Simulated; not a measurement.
All-electron atom: the plutonium ion Pu39+ in [Kr] 4d9.5 4f9 5f0.5 (fractional occupations, a model configuration). Method: scalar-relativistic Kohn-Sham, PBEsol, spin-polarised, spherical densities, finite nucleus; open shells are filled with parallel spins first (spin-orbit coupling, left out, can overturn this in heavy ions); Fermi nuclear charge, rms radius 5.8948 fm; computed with a radial shooting solver on a logarithmic mesh with Libxc functionals.

Unscreened Slater integrals over Kohn-Sham orbitals (eV). They are taken over the spin-up orbitals.

| integral | value |
|---|---|
| F0(5f,5f) | 38.462 |
| F2(5f,5f) | 19.745 |
| F4(5f,5f) | 13.565 |
| F6(5f,5f) | 10.318 |
| F0(5f,4f) | 48.151 |
| F2(5f,4f) | 15.918 |
| F4(5f,4f) | 8.2856 |
| F6(5f,4f) | 5.4339 |
| G0(5f,4f) | 4.5319 |
| G2(5f,4f) | 6.2982 |
| G4(5f,4f) | 5.1379 |
| G6(5f,4f) | 4.1039 |
| F0(5f,4d) | 47.307 |
| F2(5f,4d) | 15.543 |
| F4(5f,4d) | 7.7822 |
| G1(5f,4d) | 3.1996 |
| G3(5f,4d) | 3.6498 |
| G5(5f,4d) | 3.2071 |
| F0(5f,4p) | 47.429 |
| F2(5f,4p) | 15.396 |
| G2(5f,4p) | 2.9890 |
| G4(5f,4p) | 2.9565 |
| F0(4f,4f) | 80.015 |
| F2(4f,4f) | 42.464 |
| F4(4f,4f) | 27.730 |
| F6(4f,4f) | 20.295 |
| F0(4f,4d) | 76.659 |
| F2(4f,4d) | 38.270 |
| F4(4f,4d) | 24.866 |
| G1(4f,4d) | 39.926 |
| G3(4f,4d) | 27.329 |
| G5(4f,4d) | 20.014 |
| F0(4f,4p) | 77.238 |
| F2(4f,4p) | 39.103 |
| G2(4f,4p) | 31.584 |
| G4(4f,4p) | 23.024 |
| F0(4d,4d) | 74.906 |
| F2(4d,4d) | 38.217 |
| F4(4d,4d) | 25.949 |
| F0(4d,4p) | 75.351 |
| F2(4d,4p) | 38.665 |
| G1(4d,4p) | 48.411 |
| G3(4d,4p) | 30.861 |
| F0(4p,4p) | 75.989 |
| F2(4p,4p) | 39.602 |

Derived for the open shells (J is the average intra-shell exchange parameter used in DFT+U). 4d: Racah B = F2/49 - 5 F4/441 = 0.4857 eV, C = 35 F4/441 = 2.059 eV, C/B = 4.24, F4/F2 = 0.679, J = (F2 + F4)/14 = 4.583 eV. 4f: F4/F2 = 0.653, F6/F2 = 0.478, J = (286 F2 + 195 F4 + 250 F6)/6435 = 3.516 eV. 5f: F4/F2 = 0.687, F6/F2 = 0.523, J = (286 F2 + 195 F4 + 250 F6)/6435 = 1.689 eV.

The run behind this took 0.28 s (wall time) on one thread (processor not recorded).
